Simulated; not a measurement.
Correlation energies from several functionals, in hartree. Species: At2+ [Hg] 6p3; Rg [Rn] 5f14 6d10 7s1; Tm58+ [Ne] 3s1; Mn [Ar] 3d5 4s2; Eu+ [Xe] 4f7 6s1. Calculated with a radial shooting solver on a logarithmic mesh with Libxc functionals: non-relativistic Kohn-Sham, LDA (Slater exchange, Perdew-Wang correlation), spin-polarised, spherical densities, point nucleus. Every spin shell is full or empty, so the densities are truly spherical. Functionals are evaluated on that one density, not self-consistently.

functional,At2+,Rg,Tm58+,Mn,Eu+
PW92,-8.7636,-12.087,-1.4788,-2.0528,-6.1352
PZ,-8.7701,-12.103,-1.4837,-2.0421,-6.1278
Wigner,-4.4390,-6.0215,-0.57675,-1.2148,-3.2320
Chachiyo,-8.6692,-11.967,-1.4706,-2.0125,-6.0526
PBE,-5.1638,-7.3482,-0.46539,-1.0415,-3.4985
PBEsol,-5.7776,-8.1624,-0.56217,-1.2048,-3.9420
OP (B88),-4.4413,-6.1185,-0.53980,-1.0375,-3.1350
revTPSS,-5.2011,-7.3920,-0.47284,-1.0682,-3.5338
SCAN,-5.1941,-7.4040,-0.47451,-1.0591,-3.5409
r2SCAN,-5.2126,-7.4024,-0.47958,-1.0672,-3.5573
B95,-6.4295,-9.1893,-0.79724,-1.2338,-4.3198
Tao-Mo,-5.0502,-7.2203,-0.42964,-0.98199,-3.4028

Cost: 5 timed runs behind this took 0.15 to 0.54 s of wall time each (median 0.4 s), on one thread (processor not recorded).
